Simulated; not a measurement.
Ideal-gas functions of F2H2InN, SMILES `[NH2][In]([F])[F]` at 600 K and 1 bar, from a frequency run at PBE0-D4/def2-TZVP.

Molar mass 168.84 g/mol, point group Cs (symmetry number 1), electronic degeneracy 1, moments of inertia 98.822, 112.704, 210.78 u Å². Harmonic wavenumbers (cm⁻¹, unscaled): 99, 138, 145, 257, 486, 600, 606, 649, 842, 1554, 3554, 3658.

Use S(trans) = R[1.5 ln M + 2.5 ln T − 1.1517]; rotational temperatures θ = 24.2544 K / I; S(rot) = R[ln(√π/σ · √(T³/θAθBθC)) + 1.5]; for each mode x = 1.438777 ν̃/T, S = R[x/(eˣ − 1) − ln(1 − e⁻ˣ)] and H = RT x/(eˣ − 1); 1 cm⁻¹ = 0.0119627 kJ/mol; R = 8.31446 J/(mol·K).

Problem. By hand: the entropy, in J/(mol·K).

Solution. Translation 187.4. Rotation: θ = 0.2454, 0.2152, 0.1151 K, giving 118.2. Vibration, mode by mode: 20.29, 17.55, 17.14, 12.47, 7.50, 5.97, 5.90, 5.43, 3.75, 0.97, 0.02, 0.01, in all 97.0. Electronic 0.0. Sum 402.6 J/(mol·K).

Problem. By hand: H − E and G − E in kJ/mol, counted from the electronic energy.

Solution. Zero-point energy ½ × 12588 × 0.0119627 = 75.3; thermal vibration 27.6; translation, rotation and pV give 4 RT = 20.0. H − E = 122.9 kJ/mol, and G − E = 122.9 − 600 × 402.6/1000 = -118.7 kJ/mol.

Vibration gives 24 % of the entropy, 55.0 J/(mol·K) of it from the modes under 150 cm⁻¹: soft modes count most, and the harmonic formula is weakest for them. The sum counts one conformer and one mirror image; others add a mixing term.

Wall times of runs on this molecule (6 atoms): PBE0-D4/def2-TZVP relaxation, 20 s; PBE0-D4/def2-TZVP vibrational analysis, 66 s. They ran on 2 threads (processor not recorded). The program was a development build.
